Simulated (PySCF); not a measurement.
C₃H₃ClF₂, SMILES F[C@H]1[C@@H](F)[C@@H]1Cl. Heavy atoms are numbered as in [F:1][C@@H:2]1[C@H:3]([F:4])[C@H:5]1[Cl:6]. Hydrogens are named by the atom that carries them.

Coordinates come from a PBE0-D3(BJ)/def2-SVP optimisation. The structure was generated by enumeration; whether it is a known compound was not checked.

These are CAM-B3LYP/def2-TZVP run with PySCF values and carry that method's errors.

Atomic charges (e), one atom of each kind:

```tsv
atom	meta-Löwdin	Löwdin	IAO
F1	…	0.16	-0.29
C2 (CH)	…	-0.32	0.16
C5 (CH)	-0.13	-0.47	-0.18
Cl6	-0.07	0.35	-0.05
H on C2	0.13	0.14	0.16
H on C5	…	0.16	0.19
```

Task: Some entries are withheld; supply them. (The exact figures need the calculation; the answer reports its results.)

Result: 
- F1, meta-Löwdin: -0.28
- C2 (CH), meta-Löwdin: 0.18
- H on C5, meta-Löwdin: 0.16

Task: Give the Mayer and Wiberg (Löwdin basis) orders of the bonds. (The exact figures need the calculation; the answer reports its results.)

Result: 
```
bond    Mayer  Wiberg
------  -----  ------
F1–C2    1.06    1.72
C2–C3    0.91    1.20
C3–F4    1.06    1.72
C2–C5    0.93    1.23
C3–C5    0.93    1.23
C5–Cl6   1.09    1.66
```
